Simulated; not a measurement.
Species: the einsteinium ion Es+. Configuration: [Rn] 5f11 7s1. All-electron calculation, scalar-relativistic Kohn-Sham, r2SCAN, spin-polarised, spherical densities, finite nucleus; open shells are filled with parallel spins first (spin-orbit coupling, left out, can overturn this in heavy ions); meta-GGA in the generalised Kohn-Sham scheme; Fermi nuclear charge, rms radius 5.85 fm (estimated from 0.836 A^(1/3) + 0.57 fm). Program: a radial shooting solver on a logarithmic mesh with Libxc functionals.

Unscreened Slater integrals over Kohn-Sham orbitals (hartree). They are taken over the spin-up orbitals. Empty in this configuration: 6d.

F0(7s,7s): 0.25449
F0(7s,5f): 0.32182
G3(7s,5f): 0.017203
F0(7s,6p): 0.31186
G1(7s,6p): 0.031501
F0(7s,6s): 0.31906
G0(7s,6s): 0.011509
F0(7s,6d): 0.27377
G2(7s,6d): 0.11613
F0(5f,5f): 0.80659
F2(5f,5f): 0.39464
F4(5f,5f): 0.25617
F6(5f,5f): 0.18762
F0(5f,6p): 0.63065
F2(5f,6p): 0.27266
G2(5f,6p): 0.17772
G4(5f,6p): 0.13041
F0(5f,6s): 0.73924
G3(5f,6s): 0.22683
F0(5f,6d): 0.39539
F2(5f,6d): 0.10933
F4(5f,6d): 0.054659
G1(5f,6d): 0.060243
G3(5f,6d): 0.043671
G5(5f,6d): 0.032446
F0(6p,6p): 0.55567
F2(6p,6p): 0.30206
F0(6p,6s): 0.61352
G1(6p,6s): 0.37281
F0(6p,6d): 0.37841
F2(6p,6d): 0.15990
G1(6p,6d): 0.16415
G3(6p,6d): 0.10112
F0(6s,6s): 0.70296
F0(6s,6d): 0.39258
G2(6s,6d): 0.070824
F0(6d,6d): 0.30732
F2(6d,6d): 0.15570
F4(6d,6d): 0.10081

Derived for the open shells (J is the average intra-shell exchange parameter used in DFT+U). 5f: F4/F2 = 0.649, F6/F2 = 0.475, J = (286 F2 + 195 F4 + 250 F6)/6435 = 0.03259 hartree.

Time and hardware: the run behind this took 0.47 s of wall time on one thread (processor not recorded).
